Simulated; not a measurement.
All-electron atom: Cm in [Rn] 5f7 6d1 7s2 (the NIST ground configuration).

All-electron calculation, scalar-relativistic Kohn-Sham, PBEsol, spin-polarised, spherical densities, finite nucleus; open shells are filled with parallel spins first (spin-orbit coupling, left out, can overturn this in heavy ions); Fermi nuclear charge, rms radius 5.8153 fm. Program: a radial shooting solver on a logarithmic mesh with Libxc functionals.

Energy parts (hartree):
| part | energy |
|---|---|
| total | -31192.1264 |
| kinetic | 37319.7365 |
| electron-nucleus | -79541.5298 |
| Hartree | 11532.3200 |
| exchange-correlation | -502.6531 |

Orbitals (lengths in bohr, moments of r in powers of bohr; <r^-3> diverges for s and p1/2):
\begin{tabular}{lrrrrr}
orbital & occ. & eigenvalue (hartree) & <r^2> & <1/r> & <r^-3> \\ \hline
1s up & 1 & -4728.208 & 0.0002318 & 132.5 & - \\
1s down & 1 & -4728.208 & 0.0002318 & 132.5 & - \\
2s up & 1 & -898.9523 & 0.003443 & 31.28 & - \\
2s down & 1 & -898.9506 & 0.003443 & 31.28 & - \\
2p up & 3 & -735.8111 & 0.003149 & 25.51 & 57020 \\
2p down & 3 & -735.8095 & 0.003149 & 25.51 & 57020 \\
3s up & 1 & -230.1891 & 0.02206 & 11.49 & - \\
3s down & 1 & -230.1590 & 0.02206 & 11.49 & - \\
3p up & 3 & -185.3434 & 0.02405 & 9.877 & 14060 \\
3p down & 3 & -185.3117 & 0.02405 & 9.878 & 14060 \\
3d up & 5 & -148.8223 & 0.02010 & 9.117 & 1501 \\
3d down & 5 & -148.7971 & 0.02010 & 9.118 & 1502 \\
4s up & 1 & -60.18019 & 0.1008 & 5.029 & - \\
4s down & 1 & -60.15955 & 0.1009 & 5.028 & - \\
4p up & 3 & -45.54719 & 0.1190 & 4.375 & 3784 \\
4p down & 3 & -45.52924 & 0.1190 & 4.375 & 3782 \\
4d up & 5 & -31.66472 & 0.1292 & 3.951 & 371.4 \\
4d down & 5 & -31.64481 & 0.1291 & 3.951 & 371.3 \\
4f up & 7 & -17.27501 & 0.1251 & 3.613 & 84.54 \\
4f down & 7 & -17.24488 & 0.1249 & 3.613 & 84.54 \\
5s up & 1 & -13.74364 & 0.4213 & 2.300 & - \\
5s down & 1 & -13.64652 & 0.4192 & 2.308 & - \\
5p up & 3 & -9.12646 & 0.5393 & 1.971 & 938.4 \\
5p down & 3 & -9.00205 & 0.5359 & 1.979 & 947.9 \\
5d up & 5 & -4.49219 & 0.7368 & 1.648 & 76.40 \\
5d down & 5 & -4.34354 & 0.7325 & 1.656 & 77.34 \\
5f up & 7 & -0.30061 & 1.821 & 1.097 & 8.587 \\
5f down & 0 & -0.15128 & 2.048 & 1.071 & 8.286 \\
6s up & 1 & -2.10453 & 2.008 & 0.9882 & - \\
6s down & 1 & -1.95897 & 2.048 & 0.9772 & - \\
6p up & 3 & -0.99301 & 3.148 & 0.7750 & 151.3 \\
6p down & 3 & -0.88071 & 3.285 & 0.7575 & 142.3 \\
6d up & 1 & -0.09153 & 11.20 & 0.4301 & 4.458 \\
6d down & 0 & -0.04546 & 15.98 & 0.3747 & 3.157 \\
7s up & 1 & -0.17748 & 15.86 & 0.3341 & - \\
7s down & 1 & -0.14759 & 17.84 & 0.3145 & - \\
\end{tabular}

The highest occupied level is 6d up at -2.491 eV. The configuration is held as typed, so some empty levels lie below it. Spin moment in Bohr magnetons: 8.

Timing: the run behind this needed 5 s of wall time on one thread (processor not recorded).
